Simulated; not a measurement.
The cluster BC5 was relaxed with PBE-D4 (def2-SVP, def2-SVPD) in these states: charge -1 singlet, neutral doublet. The geometries follow in no particular order.

A:

```
atom    x (Å)    y (Å)    z (Å)
  B1  -0.6563   0.0410  -0.8766
  C2   0.3425  -0.9660   0.3480
  C3  -0.4786   1.4369  -0.4763
  C4   0.2799   0.9272   0.4834
  C5  -0.3853  -1.3830  -0.6779
  C6   0.8979  -0.0561   1.1994
```

B:

```xyz
6

B    -0.054    0.078    1.044
C    -0.219   -0.987   -0.440
C     0.323    1.458    0.626
C     0.267    0.913   -0.557
C    -0.395   -1.351    0.799
C     0.078   -0.111   -1.472
```

**Question.** Judge from the bond lengths which geometry belongs to which state (an estimate).

**Answer.** A is the charge -1 singlet (B1–C4 1.874 Å, B1–C2 1.874 Å, B1–C3 1.463 Å); B is the neutral doublet (B1–C4 1.834 Å, B1–C2 1.834 Å, B1–C3 1.490 Å).

These are the stationary points nearest to one start from a short search; other shapes may lie lower in each state.

Wall times with 6 atoms in the input: PBE-D4/def2-SVPD relaxation, 3 s; PBE-D4/def2-SVP relaxation, 6.5 s. They ran on 4 threads of Intel Xeon Platinum 8488C. The times give a sense of scale, and aren't a controlled comparison. The hosts were shared, so the times are rough. The program was a development build.
